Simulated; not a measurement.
The gradient vanishes at this geometry of [GeH3]−.

```xyz
4

Ge     0.0000     0.0000     0.0000
H     -0.7688     0.0000     1.3317
H     -0.7688     0.0000    -1.3317
H      1.5378     0.0000     0.0000
```
Charge -1, spin multiplicity 1.

Question: Minimum or saddle, according to PBE/def2-TZVPD, restricted?

Answer: First-order saddle, 1012i cm⁻¹. Modes (cm⁻¹): 1012i, 770, 770, 2088, 2096, 2096. The lowest imaginary mode moves mainly H2, H3, H4. Stepping along it and relaxing lowers the energy by 36.5 kcal/mol: the bonds are kept, in a shape that is pyramidal, angles summing to 275° (that point against this one: Ge–H 1.63 against 1.54 Å; sorted bond angles differing by up to 28°), and the point group is then C3v (minimum).
